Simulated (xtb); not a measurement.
xtb input (GFN2-xTB):

```bash
xtb mol.xyz --gfn 2 --ohess tight --chrg 0 --uhf 0
```
mol.xyz:
```
8

C     -1.47261967     0.00212988     0.03730218
C      0.04345755    -0.01197771     0.00430969
F      0.58904858    -0.13946275     1.21434597
F      0.47541256    -1.00825101    -0.79226260
F      0.50538382     1.13734541    -0.54045005
H     -1.77559958    -0.95655551     0.43584299
H     -1.84578702     0.79740344     0.66548743
H     -1.85764230     0.12179188    -0.96717917
```

Output:

```
           -------------------------------------------------
          |                Calculation Setup                |
           -------------------------------------------------

           -------------------------------------------------
          |                 G F N 2 - x T B                 |
           -------------------------------------------------

        Reference                      10.1021/acs.jctc.8b01176
      * Hamiltonian:
        H0-scaling (s, p, d)           1.850000    2.230000    2.230000
        zeta-weighting                 0.500000
      * Dispersion:
        s8                             2.700000
        a1                             0.520000
        a2                             5.000000
        s9                             5.000000
      * Repulsion:
        kExp                           1.500000    1.000000
        rExp                           1.000000
      * Coulomb:
        alpha                          2.000000
        third order                    shell-resolved
        anisotropic                    true
        a3                             3.000000
        a5                             4.000000
        cn-shift                       1.200000
        cn-exp                         4.000000
        max-rad                        5.000000

          ...................................................
          :                      SETUP                      :
          :.................................................:
          :  # basis functions                  23          :
          :  # atomic orbitals                  23          :
          :  # shells                           13          :
          :  # electrons                        32          :
          :  max. iterations                   250          :
          :  Hamiltonian                  GFN2-xTB          :
          :  restarted?                      false          :
          :  GBSA solvation                  false          :
          :  PC potential                    false          :
          :  electronic temp.          300.0000000     K    :
          :  accuracy                    1.0000000          :
          :  -> integral cutoff          0.2500000E+02      :
          :  -> integral neglect         0.1000000E-07      :
          :  -> SCF convergence          0.1000000E-05 Eh   :
          :  -> wf. convergence          0.1000000E-03 e    :
          :  Broyden damping             0.4000000          :
          :  net charge                          0          :
          :  unpaired electrons                  0          :
          ...................................................

 iter      E             dE          RMSdq      gap      omega  full diag
   1    -20.0537334 -0.200537E+02  0.448E+00   15.01       0.0  T
   2    -20.1182091 -0.644757E-01  0.257E+00   14.11       1.0  T
   3    -20.1209760 -0.276697E-02  0.138E+00   14.38       1.0  T
   4    -20.1213775 -0.401431E-03  0.103E-01   14.37       1.0  T
   5    -20.1213815 -0.398549E-05  0.545E-02   14.37       1.0  T
   6    -20.1213824 -0.968155E-06  0.107E-02   14.37       3.3  T
[...]

 * 7 selected distances

     #   Z          #   Z                                           value/Å
     1   6 C        2   6 C                                       1.5076248 (max)
     2   6 C        3   9 F                                       1.3421447
     2   6 C        4   9 F                                       1.3419987
     2   6 C        5   9 F                                       1.3420286
     1   6 C        6   1 H                                       1.0867074
     1   6 C        7   1 H                                       1.0867210
     1   6 C        8   1 H                                       1.0866966 (min)

 * 3 distinct bonds (by element types)

   Z      Z             #   av. dist./Å        max./Å        min./Å
Refinement of some symmetry elements was terminated before convergence was reached.
Some symmetry elements may remain unidentified.
Molecule has the following symmetry elements: (C3) 3*(sigma)
It seems to be the C3v point group
   1 H    6 C           3     1.0867083     1.0867210     1.0866966
   6 C    6 C           1     1.5076248     1.5076248     1.5076248
   6 C    9 F           3     1.3420573     1.3421447     1.3419987

           -------------------------------------------------
          |               Frequency Printout                |
           -------------------------------------------------
 projected vibrational frequencies (cm⁻¹)
eigval :       -0.00    -0.00    -0.00    -0.00     0.00     0.00
eigval :      161.94   333.74   333.81   477.67   477.67   547.34
eigval :      812.81   931.60   931.76  1141.01  1141.20  1199.92
eigval :     1378.18  1438.95  1439.00  3056.72  3061.81  3061.98
 reduced masses (amu)
   1: 12.98   2: 16.82   3: 16.71   4: 15.29   5: 17.55   6: 17.12   7:  1.64   8: 14.13
   9: 14.13  10: 16.84  11: 16.84  12: 15.28  13: 15.56  14:  8.98  15:  8.98  16:  9.67
  17:  9.68  18: 11.78  19:  3.82  20:  1.56  21:  1.56  22:  1.24  23:  1.97  24:  1.97
 IR intensities (km·mol⁻¹)
   1:  3.00   2:  1.29   3:  0.02   4:  2.03   5:  0.98   6:  1.04   7:  0.00   8:  1.18
   9:  1.20  10:  8.68  11:  8.69  12: 49.01  13:  8.70  14: 75.25  15: 75.01  16:282.28
  17:282.35  18:187.93  19: 60.72  20:  7.85  21:  7.95  22:  0.02  23:  1.31  24:  1.31
 Raman intensities (Ä⁴*amu⁻¹)
   1:  0.00   2:  0.00   3:  0.00   4:  0.00   5:  0.00   6:  0.00   7:  0.00   8:  0.00
   9:  0.00  10:  0.00  11:  0.00  12:  0.00  13:  0.00  14:  0.00  15:  0.00  16:  0.00
  17:  0.00  18:  0.00  19:  0.00  20:  0.00  21:  0.00  22:  0.00  23:  0.00  24:  0.00
 output can be read by thermo (or use thermo option).
 writing <g98.out> molden fake output.
 recommended (thermochemical) frequency scaling factor: 1.0
           -------------------------------------------------
          |             Thermodynamic Functions             |
           -------------------------------------------------

c3v symmetry found (for desy threshold:  0.10E+00) used in thermo

          ...................................................
          :                      SETUP                      :
          :.................................................:
          :  # frequencies                          18      :
          :  # imaginary freq.                       0      :
          :  linear?                             false      :
          :  only rotor calc.                    false      :
          :  symmetry                              c3v      :
          :  rotational number                       3      :
          :  scaling factor                  1.0000000      :
          :  rotor cutoff                   50.0000000 cm⁻¹ :
          :  imag. cutoff                  -20.0000000 cm⁻¹ :
          :.................................................:

    mode    ω/cm⁻¹     T·S(HO)/kcal·mol⁻¹    T·S(FR)/kcal·mol⁻¹   T·S(vib)
   ------------------------------------------------------------------------
       1    161.94    -0.75343 ( 99.10%)    -0.70809 (  0.90%)    -0.75302
   ------------------------------------------------------------------------

   temp. (K)  partition function   enthalpy   heat capacity  entropy
                                   cal/mol     cal/K/mol   cal/K/mol   J/K/mol
 298.15  VIB   4.05                 1447.223     11.386      7.633
         ROT  0.238E+05              888.752      2.981     23.004
         INT  0.962E+05             2335.975     14.366     30.636
         TR   0.745E+27             1481.254      4.968     39.182
         TOT                        3817.2290    19.3346    69.8182   292.1193

       T/K    H(0)-H(T)+PV         H(T)/Eh          T*S/Eh         G(T)/Eh
   ------------------------------------------------------------------------
    298.15    0.608314E-02    0.560367E-01    0.331729E-01    0.228639E-01
   ------------------------------------------------------------------------

         :::::::::::::::::::::::::::::::::::::::::::::::::::::
         ::                  THERMODYNAMIC                  ::
         :::::::::::::::::::::::::::::::::::::::::::::::::::::
Note: The following floating-point exceptions are signalling: IEEE_DENORMAL
normal termination of xtb
         :: total free energy         -20.000065861682 Eh   ::
         ::.................................................::
         :: total energy              -20.022929725628 Eh   ::
         :: zero point energy           0.049953595946 Eh   ::
         :: G(RRHO) w/o ZPVE           -0.027089732000 Eh   ::
         :: G(RRHO) contrib.            0.022863863946 Eh   ::
         :::::::::::::::::::::::::::::::::::::::::::::::::::::

optimized geometry written to: xtbopt.xyz

           -------------------------------------------------
          | TOTAL ENERGY              -20.022929725628 Eh   |
          | TOTAL ENTHALPY            -19.966892988059 Eh   |
          | TOTAL FREE ENERGY         -20.000065861682 Eh   |
          | GRADIENT NORM               0.000106994619 Eh/α |
          | HOMO-LUMO GAP              14.676375391996 eV   |
           -------------------------------------------------

------------------------------------------------------------------------
------------------------------------------------------------------------
 total:
 SCF:
 ANC optimizer:
 analytical hessian:
```
